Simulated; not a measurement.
Reactions of `CC(=O)O[SiH3]`.

Program: an electronic-structure code. Geometries: PBE0-D4/def2-TZVP. ΔE: electronic, gas phase. CCSD(T)/CBS is the MP2 limit (def2-TZVPP, def2-QZVPP) plus CCSD(T) − MP2 in def2-TZVPP, frozen cores. This one scheme is used for every species, atoms too. DFT in def2-TZVPP. B3LYP here is the variant with VWN-RPA as its local correlation; programs differ in this. Open shells (•) are unrestricted, without spin–orbit coupling. For Ge outer-core shells are correlated without core-valence functions, so the limit isn't a true one: a few kJ/mol of doubt a bond, and 10 to 20 or more in all where bonds break to atoms. Scalar relativity is left out up to krypton. One conformer a species, not always the lowest.

```csv
reaction,CCSD(T)/CBS(def2) (kJ/mol)
`CC(=O)O[SiH3]` + `CCBS` → `CCBS[SiH3]` + `CC(=O)O`,30
`CC(=O)O[SiH3]` → H• + `CC(=O)O[SiH2]`•,?
`CC(=O)O[SiH3]` + `FC[SiH2]F` → `F[SiH2]C(F)[SiH3]` + `CC(=O)O`,93
`CC(=O)O[SiH3]` + `CSCS` → `CSCS[SiH3]` + `CC(=O)O`,?
`CC(=O)O[SiH3]` + `C[O][Al]([OH])[F]` → `C[O][Al]([F])[O]C` + `O=CO[SiH3]`,100
`CC(=O)O[SiH3]` + `[OH]`• → `CC(=O)O[SiH2]`• + H₂O,-113
`CC(=O)O[SiH3]` → `CC(=O)O` + `[SiH2]`,?
`CC(=O)O[SiH3]` + `[OH][GeH2][SiH3]` → `[SiH3][O][GeH2][SiH3]` + `CC(=O)O`,-23
`CC(=O)O[SiH3]` + H₂O → `O=C(O)O[SiH3]` + CH₄,-14
`CC(=O)O[SiH3]` + `[CH3]`• → `CC(=O)O[SiH2]`• + CH₄,-56
```

Task: Fill in the missing values. (Best estimate.)

Result: The calculation gave: `CC(=O)O[SiH3]` → H• + `CC(=O)O[SiH2]`•: +416.1 kJ/mol; `CC(=O)O[SiH3]` + `CSCS` → `CSCS[SiH3]` + `CC(=O)O`: +21.6 kJ/mol; `CC(=O)O[SiH3]` → `CC(=O)O` + `[SiH2]`: +316.6 kJ/mol.

Largest T1 diagnostic: 0.016, for `CC(=O)O[SiH2]`•.

Wall-clock times of runs on species here (2 to 14 atoms): PBE0-D4/def2-TZVPP single point (20 runs), 0.2 to 6 s each; MP2/def2-QZVPP single point (13 runs), 8.5 to 45 s each; PBE0-D4/def2-TZVP relaxation (20 runs), 0.8 to 72 s each; PBE0-D4/def2-TZVP vibrational analysis (18 runs), 0.8 s to 4.3 min each. They ran on 2 to 4 threads of various AMD EPYC and Arm Neoverse processors (where recorded). Some hosts were shared, so the times are rough. The program was a development build.
